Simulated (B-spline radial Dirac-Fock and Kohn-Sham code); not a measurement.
## X-ray scattering factor of No⁸⁰⁺

System: the No⁸⁰⁺ ion, [Ar] 3d4.

Model: Dirac-Fock orbitals of the configuration average with a finite nucleus. Program: a radial finite-basis atomic code. f₀ is the Fourier transform of the spherical electron density, S the Waller-Hartree incoherent function, and s = sin θ/λ.

```
s (Å⁻¹)      f₀       S
      0  22.000   0.000
   0.05  21.996   0.004
    0.1  21.984   0.016
   0.15  21.963   0.036
    0.2  21.934   0.064
   0.25  21.898   0.100
    0.3  21.853   0.144
   0.35  21.800   0.195
    0.4  21.739   0.254
   0.45  21.671   0.321
    0.5  21.595   0.394
    0.6  21.420   0.563
    0.7  21.216   0.759
    0.8  20.984   0.979
    0.9  20.726   1.223
      1  20.443   1.489
    1.1  20.137   1.773
    1.2  19.810   2.075
    1.4  19.099   2.720
    1.6  18.327   3.406
    1.8  17.509   4.118
      2  16.663   4.841
    2.5  14.518   6.618
      3  12.490   8.261
    3.5  10.713   9.716
      4   9.249  10.975
      5   7.225  12.982
      6   6.066  14.474
```

f₀ starts at the number of electrons, 22, and has fallen to half at s ≈ 3.42 Å⁻¹. The sum of ⟨r²⟩ over the electrons is 0.2230 bohr².

Values without a named source are computed, but for edge energies of neutral atoms, which are taken from tables.
